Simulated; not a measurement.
Reactions of C₂H₇ClO₂Si₂ (`O[SiH](O)C=C[SiH2]Cl`).

Isolated molecules relaxed with PBE0-D4/def2-TZVP; ΔE leaves out vibrations. CCSD(T)/CBS is the MP2 limit (def2-TZVPP, def2-QZVPP) plus CCSD(T) − MP2 in def2-TZVPP, frozen cores. This one scheme is used for every species. Double bonds are as drawn, so ΔE can hold a change between cis and trans. Functionals use def2-TZVPP. One conformer a species, not always the lowest.

```json
{"reaction": "`O[SiH](O)/C=C\\[SiH2]Cl` + CH₃NH₂ → `CN[SiH2]Cl` + `C=C[SiH](O)O`", "r2SCAN-D4 (kcal/mol)": "-15.2", "CCSD/CBS(def2) (kcal/mol)": "-16.2", "HF/CBS(def2) (kcal/mol)": "-19.6", "CCSD(T)/CBS(def2) (kcal/mol)": "-15.5"}
{"reaction": "`O[SiH](O)/C=C\\[SiH2]Cl` + `C[SiH](N)Cl` → `C[SiH](Cl)N[SiH2]Cl` + `C=C[SiH](O)O`", "r2SCAN-D4 (kcal/mol)": "-15.2", "CCSD/CBS(def2) (kcal/mol)": "-16.7", "HF/CBS(def2) (kcal/mol)": "-19.3", "CCSD(T)/CBS(def2) (kcal/mol)": "-16.2"}
{"reaction": "`O[SiH](O)/C=C\\[SiH2]Cl` + H–F → `O[SiH](O)F` + `C=C[SiH2]Cl`", "r2SCAN-D4 (kcal/mol)": "-38.5", "CCSD/CBS(def2) (kcal/mol)": "-38.9", "HF/CBS(def2) (kcal/mol)": "-47.5", "CCSD(T)/CBS(def2) (kcal/mol)": "-37.4"}
{"reaction": "`O[SiH](O)/C=C\\[SiH2]Cl` + `O[Si](F)(F)F` → `O[SiH](O)O[Si](F)(F)F` + `C=C[SiH2]Cl`", "r2SCAN-D4 (kcal/mol)": "-31.5", "CCSD/CBS(def2) (kcal/mol)": "-33.5", "HF/CBS(def2) (kcal/mol)": "-40.7", "CCSD(T)/CBS(def2) (kcal/mol)": "-32.2"}
{"reaction": "`O[SiH](O)/C=C\\[SiH2]Cl` + H₂ → `C=C[SiH2]Cl` + `O[SiH2]O`", "r2SCAN-D4 (kcal/mol)": "-1.8", "CCSD/CBS(def2) (kcal/mol)": "-4.6", "HF/CBS(def2) (kcal/mol)": "-11.9", "CCSD(T)/CBS(def2) (kcal/mol)": "-3.0"}
{"reaction": "`O[SiH](O)/C=C\\[SiH2]Cl` + `C=C[SiH2]O` → `O[SiH2]/C=C\\[SiH](O)O` + `C=C[SiH2]Cl`", "r2SCAN-D4 (kcal/mol)": "-0.9", "CCSD/CBS(def2) (kcal/mol)": "-0.4", "HF/CBS(def2) (kcal/mol)": "-0.2", "CCSD(T)/CBS(def2) (kcal/mol)": "-0.5"}
{"reaction": "`O[SiH](O)/C=C\\[SiH2]Cl` + `C=CNC` → `C=CN(C)[SiH2]Cl` + `C=C[SiH](O)O`", "r2SCAN-D4 (kcal/mol)": "-15.6", "CCSD/CBS(def2) (kcal/mol)": "-17.5", "HF/CBS(def2) (kcal/mol)": "-18.2", "CCSD(T)/CBS(def2) (kcal/mol)": "-17.3"}
```

Largest T1 diagnostic: 0.012, for `O[SiH2]/C=C\[SiH](O)O`.

Wall times of runs on species here (2 to 15 atoms): CCSD(T)/def2-QZVPP single point (3 runs), 0.15 to 5.5 s each on 2 threads, plus one NVIDIA H100 GPU for one of the runs; r2SCAN-D4/def2-TZVPP single point (17 runs), 0.2 to 12 s each on 2 to 4 threads, plus one NVIDIA H100 GPU for 4 of the runs; CCSD(T)/def2-TZVPP single point (17 runs), 0.1 s to 2.8 min each on 2 to 4 threads, plus one NVIDIA H100 GPU for 7 of the runs; PBE0-D4/def2-TZVP vibrational analysis (14 runs), 0.15 s to 4 min each on 2 to 4 threads, plus one NVIDIA H100 GPU for 3 of the runs. They ran on various AMD EPYC and Arm Neoverse processors (where recorded). Some hosts and some GPUs were shared with other jobs. The program was a development build.
